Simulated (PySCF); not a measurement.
Ga(F)2(OH)(OH2) (F2GaH3O2), SMILES O.[F][Ga]([F])[OH] (of its parts, which are bonded in the computed structure), neutral, multiplicity 1.

Geometry: PBE0-D3(BJ)/def2-SVP. The structure was generated by enumeration; whether it is a known compound was not checked. One conformer was computed; it need not be the lowest.

These are ωB97X/def2-TZVP run with PySCF values and carry that method's errors.

Gas-phase values at a fixed geometry.

```json
{
  "total_energy": "-2277.06720 hartree",
  "highest_occupied_level": "-11.67 eV",
  "lowest_empty_level": "1.30 eV",
  "orbital_gap": "12.97 eV",
  "dipole_moment": "3.85 D",
  "quadrupole, principal values (traceless, Buckingham form, about the centre of nuclear charge)": "-12.24, -2.43, 14.67 D·Å",
  "mean_static_polarisability": "32.4 bohr³ (4.81 Å³)",
  "polarisability_principal_values": "29.3, 33.4, 34.6 bohr³"
}
```
